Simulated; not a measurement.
Born–Oppenheimer molecular dynamics of C2H7AlFO (12 atoms, charge 0, multiplicity 2). It starts at the highest image of a converged band, a first-order saddle point between two minima.

Theory: UKS PBE0-D4/def2-SVP.

- ensemble: NVE (velocity Verlet)
- time step: 0.5 fs
- steps asked: 200
- starting velocities drawn for: 300 K
- seed: 10689

First frame:

```xyz
12
Properties=species:S:1:pos:R:3
Al -0.075 0.117 -0.064
H -0.270 0.951 1.637
C 1.704 0.053 -0.870
H 1.904 -1.015 -1.078
H 1.643 0.536 -1.862
C 2.824 0.666 -0.033
H 3.811 0.555 -0.512
H 2.667 1.745 0.133
H 2.893 0.200 0.963
O -1.356 -0.809 -0.704
H -2.268 -0.818 -0.412
F 0.051 -0.080 1.861
```

What does the run give?

All steps were run.

```json
{
 "steps done": "200",
 "time covered": "100 fs",
 "mean temperature over the second half": "216 K",
 "spread of the potential energy over the second half": "3.9 meV per atom",
 "mean potential energy of the second half above the start": "9.1 meV per atom"
}
```

The conserved energy stayed within 0.17 meV per atom of its start (net change 0.071 meV per atom), so the integration is sound. A run of 0.1 ps of so small a system gives no equilibrium averages.

What happens to the structure?

Between its relaxed ends the band would form H2–F12 and break Al1–H2, Al1–F12. These pairs go: H2–F12 1.10 → 0.93 Å, Al1–H2 1.90 → 3.24 Å, Al1–F12 1.94 → 2.86 Å. In the last frame they stand as after the step (other bonds may differ from the relaxed reactants and products). It ends as C2H6AlO + FH. Pairs count as bonded within 1.25 times the sum of covalent radii (0.12 Å more for H–H). This is one draw of velocities; another would differ in detail.

How do temperature and energy run in time?


```tsv
time (fs)	T (K)	potential energy less start (eV)	conserved less start (meV/atom)
0	300	0.000	0.00
5	219	0.105	0.06
10	230	0.091	0.10
15	278	0.029	0.10
20	236	0.084	0.10
25	242	0.076	0.11
30	258	0.056	0.14
35	258	0.056	0.15
40	232	0.090	0.14
45	297	0.004	0.07
50	295	0.007	0.06
55	271	0.038	0.05
60	270	0.040	0.06
65	261	0.052	0.07
70	215	0.110	0.06
75	193	0.139	0.07
80	217	0.109	0.10
85	155	0.189	0.15
90	144	0.204	0.15
95	202	0.127	0.10
100	183	0.153	0.07
```

The run took 6 min on 4 threads of Arm Neoverse V2, with other jobs on the host, peak memory 0.32 GiB.
